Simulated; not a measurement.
`C[SiH2]C=N` + `O[SiH3]` → `C[SiH2]O[SiH3]` + `C=N` at 700 K and 1 bar (ligand exchange at the Si–C bond).

Calculated with an electronic-structure code (gas phase, PBE0-D4/def2-TZVP geometries, no zero-point term in ΔE). CBS: MP2 limit from def2 TZ/QZ plus the TZ coupled-cluster correction, frozen cores. This one scheme is used for every species. One conformer a species, not always the lowest.

| species | CCSD(T)/CBS energy (Eh) | H − E (kJ/mol) | S (J/(mol·K)) |
| --- | --- | --- | --- |
| `C[SiH2]C=N` | -424.07596 | 296.1 | 435.7 |
| `O[SiH3]` | -366.69042 | 144.6 | 321.7 |
| `C[SiH2]O[SiH3]` | -696.28988 | 305.1 | 501.1 |
| `C=N` | -94.52360 | 135.6 | 268.6 |

H − E and S are ideal-gas, rigid-rotor, harmonic terms from PBE0-D4/def2-TZVP, for one conformer and one mirror image of each species. 1 Eh = 2625.50 kJ/mol, R = 8.31446 J/(mol·K).

By hand: ΔE, ΔH, ΔS and ΔG.

ΔE = (-696.28988) + (-94.52360) − (-424.07596) − (-366.69042) = -0.04710 Eh = -123.7 kJ/mol. Δ(H − E) = 305.1 + 135.6 − 296.1 − 144.6 = 0.0, so ΔH = -123.7 kJ/mol. ΔS = 501.1 + 268.6 − 435.7 − 321.7 = 12.3 J/(mol·K). ΔG = -123.7 − 700 × (12.3)/1000 = -132.3 kJ/mol.

By hand: the equilibrium constant, and the temperature at which ΔG would vanish if ΔH and ΔS stayed fixed.

log₁₀ K = −ΔG/(RT ln 10) = 9.9. ΔH and −TΔS have one sign here, so there is no such temperature.

The number of gas molecules stays the same, so ΔS is small and ΔH decides. A doubt of 5 kJ/mol in ΔE shifts log₁₀ K by 0.4 here. Other conformers and mirror images would add mixing entropy, several J/(mol·K) or more a flexible species. Modes under 60 cm⁻¹, often nearly free rotors, make the harmonic entropy too high. These are equilibria of isolated gas molecules and say nothing of rates. Largest T1 diagnostic: 0.012 (customary marks: 0.02 for closed shells, 0.045 for open ones).

ΔS is within the doubt of such terms, so its sign, and with it that verdict, could turn.

Wall times of runs on species here (5 to 12 atoms): PBE0-D4/def2-TZVP relaxation (4 runs), 6 to 47 s each; PBE0-D4/def2-TZVP vibrational analysis (4 runs), 11 s to 6.1 min each. They ran on 2 threads of Arm Neoverse V1 (where recorded). Some hosts were shared, and the program was a development build.
